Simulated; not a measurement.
Isomers

Structures of CH$_{4}$BNS, closed shell, relaxed at PBE0-D4/def2-TZVP (vibrations not checked; lower isomers may exist, and structures with a doubtful reference or unclear bonds are left out). Program: an electronic-structure code. Basis: def2-TZVPP. Cores are frozen in the correlated methods. B3LYP uses VWN-RPA correlation.

Task: Rank them by CCSD(T) energy, lowest first, and give each one's height above the lowest. Links in brackets join atoms within 1.22 times the sum of their covalent radii (1.1 for two metals). (To be estimated.)
A.
CH₄BNS ([BH2][C][S][NH2])
```
8
angstrom
B -0.0269 1.4452 -1.2428
C 0.0782 0.7039 -0.0289
N -0.2289 -1.6162 1.2985
S 0.1675 0.0470 1.3733
H -1.0877 1.8942 -1.5691
H 0.9479 1.6025 -1.9199
H -0.3395 -1.9083 0.3330
H 0.4892 -2.1684 1.7558
```
B.
a complex of BNH₂ ([BH][NH]) + CH₂S ([CH2][S])
```
8
angstrom
C -0.2536 1.6273 -1.3976
N -0.2920 -1.5498 1.6223
B 0.7958 -1.7137 1.0630
S 0.2429 1.4244 0.1087
H -1.2327 2.0442 -1.6342
H 0.3597 1.3484 -2.2547
H 1.8278 -1.8956 0.5401
H -1.1633 -1.3881 2.0669
```
C.
a complex of CH₂BNS ([N][C][BH][SH]) + H₂
```
8
angstrom
B -0.0971 -0.5618 -0.8327
C 0.8194 -0.0490 0.2747
N 1.5047 0.3343 1.1187
S -1.2740 -1.8387 -0.5349
H -1.3872 2.2452 0.1044
H -0.0366 -0.1133 -1.9310
H -1.9815 2.0489 -0.3029
H -1.0171 -2.0442 0.7695
```
D.
CH₄BNS ([NH][CH][BH][SH])
```
8
angstrom
S -0.0136 -1.8111 1.1581
C -0.0587 0.9615 0.4188
B -0.0342 -0.5255 -0.0621
N -0.0757 1.9656 -0.3672
H -0.0707 1.6469 -1.3402
H -0.0623 1.2013 1.4889
H -0.0297 -0.7847 -1.2276
H 0.0038 -2.8681 0.3298
```

Result: By the calculation: D (0.00 kcal/mol), C (5.23 kcal/mol), B (22.48 kcal/mol), A (51.95 kcal/mol). Heights count from the lowest.

Task: Do PBE-D4, r2SCAN-D4, PBE0-D4, B3LYP-D4, wB97M-V, HF, MP2 give the same order? (Judge from chemistry; the calculation decides.)

Result: By the calculation: All do.

The T1 diagnostic stays at or below 0.023. The restricted Hartree–Fock reference is unstable towards an unrestricted one at one or more of these structures.

For scale, one of the runs: CCSD(T)/def2-TZVPP, 191 basis functions, launched by `dft run in.yaml --threads 2 --pin off --events-out ev --progress --plain --max-ram 4352MiB`. Time: 50 s of wall clock on 2 CPU threads of an Arm Neoverse V2; the host was shared. Peak host memory: 2.1 GiB.
